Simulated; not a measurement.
Ideal-gas functions of BF₂H₄NSi, SMILES `BN[SiH](F)F` at 800 K and 1 bar, from a frequency run at PBE0-D4/def2-TZVP.

Molar mass 94.93 g/mol, point group Cs (symmetry number 1), electronic degeneracy 1, moments of inertia 74.844, 173.349, 219.053 u Å². Harmonic wavenumbers (cm⁻¹, unscaled): 32, 202, 236, 298, 397, 407, 752, 794, 832, 836, 918, 960, 977, 1022, 1169, 1275, 1398, 2334, 2582, 2670, 3589.

Use S(trans) = R[1.5 ln M + 2.5 ln T − 1.1517]; rotational temperatures θ = 24.2544 K / I; S(rot) = R[ln(√π/σ · √(T³/θAθBθC)) + 1.5]; for each mode x = 1.438777 ν̃/T, S = R[x/(eˣ − 1) − ln(1 − e⁻ˣ)] and H = RT x/(eˣ − 1); 1 cm⁻¹ = 0.0119627 kJ/mol; R = 8.31446 J/(mol·K).

By hand: the entropy, in J/(mol·K).

Translation 186.2. Rotation: θ = 0.3241, 0.1399, 0.1107 K, giving 122.6. Vibration, mode by mode: 32.05, 16.78, 15.50, 13.60, 11.29, 11.09, 6.41, 6.02, 5.70, 5.67, 5.03, 4.74, 4.62, 4.33, 3.52, 3.03, 2.54, 0.66, 0.46, 0.40, 0.10, in all 153.5. Electronic 0.0. Sum 462.3 J/(mol·K).

By hand: H − E and G − E in kJ/mol, counted from the electronic energy.

Zero-point energy ½ × 23680 × 0.0119627 = 141.6; thermal vibration 59.3; translation, rotation and pV give 4 RT = 26.6. H − E = 227.5 kJ/mol, and G − E = 227.5 − 800 × 462.3/1000 = -142.3 kJ/mol.

Vibration gives 33 % of the entropy, 32.1 J/(mol·K) of it from the mode under 150 cm⁻¹: soft modes count most, and the harmonic formula is weakest for them. The sum counts one conformer and one mirror image; others add a mixing term.

Wall times of runs on this molecule (9 atoms): PBE0-D4/def2-TZVP relaxation, 32 s; PBE0-D4/def2-TZVP vibrational analysis, 2.2 min. They ran on 2 threads of Intel Xeon Platinum 8488C. The hosts were shared, and the program was a development build.
